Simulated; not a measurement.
Input file:

```yaml
crystal:
  periodic: [false, false, false]
  atoms:
    - { symbol: Ge, position_ang: [-0.7066, 0.3303, -0.2459] }
    - { symbol: Cl, position_ang: [0.2206, -1.8769, 0.7487] }
    - { symbol: H, position_ang: [-0.399, 0.5426, -1.7033] }
    - { symbol: H, position_ang: [-0.7935, 1.4524, 0.7521] }
    - { symbol: H, position_ang: [-2.0568, -0.3924, -0.1984] }
    - { symbol: H, position_ang: [1.6994, -0.9453, 0.666] }
    - { symbol: Br, position_ang: [2.036, 0.8893, -0.0193] }
basis:
  gaussian: { orbitals: def2-SVP }
hamiltonian:
  xc: b3lyp
  dispersion: d4
relax:
  f_tol: 0.15
  max_steps: 25
  restrain:
    - { distance: [0, 6], at: 3.7, k: 30.0 }
    - { distance: [5, 1], at: 2.63, k: 30.0 }
    - { distance: [0, 1], at: 2.22, k: 30.0 }
    - { distance: [5, 6], at: 1.51, k: 30.0 }
```

Command:

```bash
$ dft run input.yaml --threads 2 --pin off --max-ram 3072MiB --backend cpu --events-out ev --progress --plain --runs-dir out
```

Hardware: 2 threads of Arm Neoverse V1 (shared host).

**Question.** Roughly how long does this run take, and how much memory?

**Answer.** 21 s, with a peak of 0.25 GiB, for 6 ionic steps.
